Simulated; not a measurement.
Reaction (redistribution): `CBP` + `CO[Si](C)(N)F` → `C[Si](N)(F)P` + `CBOC`

Computed with an electronic-structure code on PBE0-D4/def2-TZVP structures; ΔE is electronic, products minus reactants. CCSD(T)/CBS adds triple-zeta CCSD(T) − MP2 to the extrapolated MP2 energy (def2 sets, frozen cores). DFT in def2-TZVPP. Each species was taken in one conformer, which may not be the lowest.

`CBP`:

Cartesian coordinates in Å:
```
C 1.035 -0.240 0.716
B -0.156 0.574 0.130
P -1.679 -0.223 -0.628
H 1.223 0.034 1.760
H 1.942 0.064 0.177
H 0.948 -1.326 0.644
H -0.187 1.765 0.263
H -1.990 0.649 -1.694
H -1.135 -1.298 -1.367
```

`CO[Si](C)(N)F`:

Z-matrix (Å, degrees):
```
C
O 1 1.411
H 1 1.092 2 108.4
H 1 1.094 2 110.6 3 119.0
H 1 1.095 2 111.5 3 -119.9
Si 2 1.629 1 125.1 3 156.6
N 6 1.703 2 110.7 1 -49.8
C 6 1.845 2 105.8 1 -178.3
F 6 1.602 2 110.7 1 64.1
H 7 1.006 6 121.0 2 141.4
H 7 1.005 6 122.9 2 -62.5
H 8 1.092 6 110.8 2 -55.1
H 8 1.093 6 110.7 2 64.6
H 8 1.092 6 110.7 2 -175.6
```

`C[Si](N)(F)P`:

```xyz
12

C    -1.294   -0.365    0.728
Si    0.069   -0.098   -0.501
N     0.112    1.547   -0.933
F    -0.240   -1.078   -1.743
P     2.161   -0.639    0.114
H    -2.255   -0.052    0.309
H    -1.114    0.204    1.642
H    -1.374   -1.422    0.990
H     0.858    1.926   -1.492
H    -0.728    2.096   -1.010
H     1.816   -1.972    0.459
H     1.989   -0.148    1.436
```

`CBOC`:

Cartesian coordinates in Å:
```
C 0.862 1.700 0.191
B 0.518 0.190 0.001
O -0.771 -0.205 0.014
C -1.146 -1.555 -0.155
H -0.018 2.330 0.337
H 1.535 1.832 1.046
H 1.418 2.072 -0.677
H 1.374 -0.647 -0.161
H -1.708 -1.881 0.722
H -0.272 -2.199 -0.286
H -1.792 -1.638 -1.032
```

| level | ΔE (kcal/mol) |
| --- | --- |
| PBE-D4 | -9.1 |
| ωB97X-V | -7.0 |

(1) What does CCSD(T)/CBS give? (Estimate.)

Largest T1 diagnostic among the species: 0.015.

Answers

(1) The calculation gave: -6.6 kcal/mol. The listed levels differ from it by -2.5, -0.4 kcal/mol.

In def2-TZVPP, CCSD(T) changes the Hartree–Fock value by −2.6 kcal/mol (the triples alone add −0.5 kcal/mol) and MP2 changes it by −2.6 kcal/mol. From PBE to PBE0 (25 % exact exchange), in def2-TZVPP and without D4, ΔE moves by +1.3 kcal/mol.

CCSD(T)/CBS has its own doubt, a few kJ/mol and more with outer-core shells, so smaller differences from it don't rank the levels.

Wall times of runs on species here (9 to 14 atoms): PBE0-D4/def2-TZVPP single point (4 runs), 1.9 to 3.6 s each on 2 to 4 threads, plus one NVIDIA H100 GPU for one of the runs; wB97X-V/def2-TZVPP single point (4 runs), 2.6 to 10 s each on 2 to 4 threads, plus one NVIDIA H100 GPU for one of the runs; PBE0-D4/def2-TZVP relaxation (4 runs), 19 to 44 s each on 2 to 4 threads, plus one NVIDIA H100 GPU for one of the runs; PBE0-D4/def2-TZVP vibrational analysis (2 runs), 62 s to 2.5 min each on 2 threads. They ran on various AMD EPYC, Arm Neoverse and Intel Xeon processors (where recorded). Some hosts and some GPUs were shared with other jobs. The program was a development build.
